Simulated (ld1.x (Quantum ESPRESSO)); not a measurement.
## Building the RRKJ potential for Ac (PBE, scalar-relativistic).

ld1.x (Quantum ESPRESSO) 7.5 input, shortened:

```
&input
   title='Ac', zed=89., rel=1, dft='PBE', iswitch=3,
   config='[Rn] 5f0 6d1 7s1.75 7p0'
 /
 &inputp
   pseudotype=2, tm=.false., lloc=1,
   nlcc=.true., rcore=0.75
 /
4
6S  1  0   2.00   0.00  2.30  2.30  0.0
6D  3  2   1.00   0.00  4.15  4.15  0.0
5F  4  3   0.00   0.00  1.25  1.25  0.0
6P  2  1   6.00   0.00  3.00  3.00  0.0
 &test
   configts(1)='5f0 6s2 6p6 6d1 7s1.75 7p0'
 /
```

Occupied shells without a wave of their own: 7s. They enter only through the test configuration that unscreens the potential, and ld1.x also counts them in the model core charge.

Results:

| Quantity | Value |
| --- | --- |
| Configuration tests | no test is counted, since the test run did not reproduce the reference configuration |

A Bessel basis up to 400 Ry misses an occupied level by 0.03 Ry, so cutoffs and ghosts were not judged. The potential misses its own reference levels by up to 3.5 eV, so it is not fit for use. ld1.x takes every shell without a wave as core, so the model core holds the 7s electrons as well and exchange and correlation see them twice. This cancels in the reference configuration, but the file is broken for other ones, and its errors say nothing about a proper core correction.

Generation and tests took about 6.7 s on one core of a shared server CPU.
